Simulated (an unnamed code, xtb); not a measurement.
Relative energy of two isomers of CHFOSe

We compare I, `OC(F)=[Se]`, a singlet, with II, `O=C(F)[SeH]`, a singlet. Both are isolated molecules in the gas phase, relaxed with B3LYP/6-31G*; the shapes shown needn't be the lowest conformers.

I (Å):

```xyz
5

C     1.2986    1.6270   -0.3268
F     1.5326    2.7904    0.2445
O     0.7084    0.8431    0.5586
Se    1.7315    1.2421   -2.0152
H     0.5390   -0.0150    0.1277
```

II (Å):

```csv
atom,x (Å),y (Å),z (Å)
C,0.7496,1.8342,-0.2200
F,0.8112,1.4526,1.0719
O,0.1089,2.7618,-0.5906
Se,1.8162,0.6989,-1.3591
H,2.2856,-0.1734,-0.2597
```

Quicker runs give these differences E(II) − E(I): GFN2-xTB −17.4 kJ/mol; HF/STO-3G −15.0 kJ/mol (at GFN2-xTB geometries); r2SCAN-D4/def2-SVP −40.5 kJ/mol (at GFN2-xTB geometries).

Problem. Estimate E(II) − E(I) at the level CCSD(T)/def2-TZVPP.

Solution. Calculated at CCSD(T)/def2-TZVPP: E(II) − E(I) = −40.5 kJ/mol, so structure II lies lower.

Level by level:

```
             level      geometry  E(II) − E(I) (kJ/mol)  departure from the last row (kJ/mol)  job, with rough time for the two
          GFN2-xTB      GFN2-xTB                   −17.4                                 +23.1                      optimisation
         HF/STO-3G      GFN2-xTB                   −15.0                                 +25.6              single point, 0.42 s
r2SCAN-D4/def2-SVP      GFN2-xTB                   −40.5                                   0.0               single point, 3.6 s
      B3LYP/6-31G*  B3LYP/6-31G*                   −43.1                                  −2.6                optimisation, 38 s
     HF/def2-TZVPP  B3LYP/6-31G*                   −42.0                                  −1.5           part of the CCSD(T) run
    MP2/def2-TZVPP  B3LYP/6-31G*                   −38.0                                  +2.5           part of the CCSD(T) run
CCSD(T)/def2-TZVPP  B3LYP/6-31G*                   −40.5                                                   single point, 2.1 min
```

As drawn, II has 1 C=O, 1 C–Se, 1 Se–H in place of 1 C–O, 1 C=Se, 1 O–H.

None of the levels shown reverses the order. The largest departure from CCSD(T)/def2-TZVPP is that of HF/STO-3G, 25.6 kJ/mol.

With harmonic frequencies from B3LYP/6-31G* (ideal gas, rigid rotor, one conformer each, 298.15 K, 1 atm): the zero-point term adds −11.0 kJ/mol; ΔH is −50.2 and ΔG −52.6 kJ/mol.

The correlated steps freeze 12 core orbitals; the filled d shell of Se is correlated, in a basis made for valence electrons. Codes used: unnamed code, xtb 6.7.1; the last row on 1 thread of Arm Neoverse V1 on a shared host.

Wall times with 5 atoms in the input: unnamed code (10 runs), 0.2 to 92 s each. They ran on one thread of Arm Neoverse V1. The machines were shared with other jobs. The unnamed code was a development build.
